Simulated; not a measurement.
Values are calculated unless marked as measured or tabulated.
All-electron atom: the francium ion Fr65+ in [Ar] 3d4. Code: a radial shooting solver on a logarithmic mesh with Libxc functionals. Model: scalar-relativistic Kohn-Sham, PBEsol, spin-polarised, spherical densities, finite nucleus; open shells are filled with parallel spins first (spin-orbit coupling, left out, can overturn this in heavy ions); Fermi nuclear charge, rms radius 5.6951 fm.

Normalised radial functions P(r) = r R(r), r in bohr:

```
   r/bohr * 2p down, o 3p up (the largest magnitude, 4.07, reaches the edge; | marks zero, & curves that meet)
0.0007179                             &
 0.000891                             &
 0.001106                             &
 0.001373                             &
  0.00169                             o*
 0.002097                             o*
 0.002603                             |&
  0.00323                             |&
 0.004009                             |o*
 0.004976                             | o*
 0.006176                             | o *
 0.007665                             |  o *
 0.009513                             |   o  *
  0.01171                             |    o   *
  0.01454                             |      o    *
  0.01804                             |       o       *
  0.02239                             |         o        *
  0.02779                             |          o           *
  0.03449                             |          o              *
   0.0428                             |         o                *
  0.05312                             |      o                  *
  0.06593                             |o                     *
  0.08118                       o     |                 *
   0.1007                o            |           *
    0.125           o                 |      *
   0.1552          o                  |  *
   0.1926              o              |*
    0.239                   o         *
   0.2967                         o   *
   0.3682                            o*
    0.457                             &
```

2p down: eigenvalue -20414 eV, 0 radial nodes, <r> = 0.0568 bohr, 90 % of the charge inside 0.0926 bohr. 3p up: eigenvalue -8018.3 eV, 1 radial node at r = 0.0684 bohr, <r> = 0.154 bohr, 90 % of the charge inside 0.229 bohr.

Run time: the run behind this needed 0.13 s of wall time on one thread (processor not recorded).
